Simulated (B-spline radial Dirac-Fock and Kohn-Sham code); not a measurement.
## The F-like isoelectronic sequence (9 electrons), Z = 99 to 110

Calculated with an atomic code on a B-spline grid, using multi-electron Dirac-Fock with separately optimised hole states, Breit and Lamb-shift corrections added in first order. Binding energies in eV, tabulated ground configurations ([He] 2s2 2p5 throughout). The model has no electron correlation.

| ion | 1s | 2s | outermost level | NIST ionisation energy |
| --- | --- | --- | --- | --- |
| Es⁹⁰⁺ | 149131.4 | 36577.2 | 32078.4 (2p) | 30100 ± 300 |
| Fm⁹¹⁺ | 152867.7 | 37561.3 | 32849.2 (2p) | 30800 ± 300 |
| Md⁹²⁺ | 156683.0 | 38568.7 | 33633.0 (2p) | 31500 ± 400 |
| No⁹³⁺ | 160576.8 | 39599.6 | 34430.0 (2p) | 32200 ± 400 |
| Lr⁹⁴⁺ | 164546.1 | 40653.7 | 35240.6 (2p) | 32900 ± 400 |
| Rf⁹⁵⁺ | 168603.5 | 41733.9 | 36065.1 (2p) | 33600 ± 400 |
| Db⁹⁶⁺ | ? | ? | ? | ? |
| Sg⁹⁷⁺ | 176978.0 | 43973.3 | 37757.3 (2p) | 35000 ± 400 |
| Bh⁹⁸⁺ | 181300.6 | 45134.3 | 38625.8 (2p) | 35700 ± 500 |
| Hs⁹⁹⁺ | 185720.5 | 46325.0 | 39509.7 (2p) | 36400 ± 500 |
| Mt¹⁰⁰⁺ | 190224.6 | 47543.0 | 40409.5 (2p) | 37200 ± 500 |
| Ds¹⁰¹⁺ | 194832.0 | 48792.6 | 41325.7 (2p) | 37900 ± 500 |

Problem. Fill in the row of Db⁹⁶⁺.

Solution. 1s 172746.6, 2s 42840.2, outermost 36903.9 (2p), NIST 34300 ± 400 eV.

NIST's values are for the lowest levels; a dash marks a value that is missing or belongs to another shell. Their kind here: theoretical. Where a p, d or f shell is open in either ion the computed value averages over both j values and all terms, while the table refers to the lowest levels; that difference holds spin-orbit splitting (largest in heavy or highly charged ions), term energies where several electrons share open shells, and correlation, and it can reach 10 % or more.
